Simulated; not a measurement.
Geometry optimisation, RKS BHLYP-D4/STO-3G.

input.yaml

```yaml
crystal:
  periodic: [false, false, false]
  atoms:
    - { symbol: B, position_ang: [-1.0791, 0.5368, 1.3125] }
    - { symbol: C, position_ang: [0.2758, -0.0638, 1.0723] }
    - { symbol: O, position_ang: [0.5311, -1.1107, 1.609] }
    - { symbol: S, position_ang: [1.561, 0.7681, 0.0278] }
    - { symbol: Al, position_ang: [0.8468, -0.3634, -1.8611] }
    - { symbol: H, position_ang: [-1.4069, 1.6164, 0.7706] }
    - { symbol: H, position_ang: [-1.8945, 0.0482, 1.9968] }
    - { symbol: H, position_ang: [-0.2746, 0.2579, -2.7734] }
    - { symbol: H, position_ang: [1.5289, -1.7357, -2.1717] }
basis:
  gaussian: { orbitals: STO-3G }
hamiltonian:
  xc: { name: BHLYP }
  dispersion: d4
relax:
  f_tol: 0.02
  max_steps: 40
scf:
  lower_state_search: "off"
```

Launched with:

```bash
$ dft run input.yaml --threads 1 --pin off --max-ram 2048MiB --backend cpu --events-out ev --progress --plain --runs-dir out
```

Q: Where does it end, and by what steps?

A: It did not converge within its limit. Limits of this set-up: minimal basis. After 39 steps the energy has fallen by 2.702 eV; H7 moved furthest, 1.79 Å. Parted: C2–S4. Joined: B1–S4.

```json
{"step": "0", "energy less start (eV)": "0.0000", "largest force component (eV/Å)": "4.972", "accepted": "yes"}
{"step": "2", "energy less start (eV)": "-0.5820", "largest force component (eV/Å)": "2.935", "accepted": "no"}
{"step": "4", "energy less start (eV)": "-0.8740", "largest force component (eV/Å)": "0.790", "accepted": "yes"}
{"step": "6", "energy less start (eV)": "-0.9327", "largest force component (eV/Å)": "0.463", "accepted": "yes"}
{"step": "8", "energy less start (eV)": "-1.0592", "largest force component (eV/Å)": "0.383", "accepted": "yes"}
{"step": "10", "energy less start (eV)": "-1.1981", "largest force component (eV/Å)": "0.370", "accepted": "yes"}
{"step": "12", "energy less start (eV)": "-1.3152", "largest force component (eV/Å)": "0.294", "accepted": "yes"}
{"step": "14", "energy less start (eV)": "-1.4309", "largest force component (eV/Å)": "0.394", "accepted": "yes"}
{"step": "16", "energy less start (eV)": "-1.5350", "largest force component (eV/Å)": "0.401", "accepted": "yes"}
{"step": "18", "energy less start (eV)": "-1.6237", "largest force component (eV/Å)": "0.838", "accepted": "yes"}
{"step": "20", "energy less start (eV)": "-1.6781", "largest force component (eV/Å)": "0.624", "accepted": "yes"}
{"step": "22", "energy less start (eV)": "-1.8422", "largest force component (eV/Å)": "0.644", "accepted": "yes"}
{"step": "24", "energy less start (eV)": "-2.1201", "largest force component (eV/Å)": "2.467", "accepted": "yes"}
{"step": "26", "energy less start (eV)": "-2.4278", "largest force component (eV/Å)": "1.115", "accepted": "yes"}
{"step": "28", "energy less start (eV)": "-2.6073", "largest force component (eV/Å)": "0.549", "accepted": "yes"}
{"step": "30", "energy less start (eV)": "-2.6432", "largest force component (eV/Å)": "0.239", "accepted": "yes"}
{"step": "32", "energy less start (eV)": "-2.6783", "largest force component (eV/Å)": "0.379", "accepted": "yes"}
{"step": "34", "energy less start (eV)": "-2.6910", "largest force component (eV/Å)": "0.470", "accepted": "yes"}
{"step": "36", "energy less start (eV)": "-2.6999", "largest force component (eV/Å)": "0.111", "accepted": "yes"}
{"step": "38", "energy less start (eV)": "-2.7018", "largest force component (eV/Å)": "0.088", "accepted": "yes"}
{"step": "39", "energy less start (eV)": "-2.7010", "largest force component (eV/Å)": "0.125", "accepted": "no"}
```

```xyz
9
Properties=species:S:1:pos:R:3
B -0.556 0.701 0.952
C -0.805 -0.812 1.285
O -0.764 -1.972 1.480
S 1.214 0.337 0.427
Al 1.010 -0.096 -1.618
H -1.305 1.030 0.122
H -0.633 1.312 1.942
H -0.334 -0.352 -2.197
H 2.261 -0.195 -2.412
```

Run time: 96 s on 1 thread of Arm Neoverse V1 (shared host), peak memory 0.16 GiB.
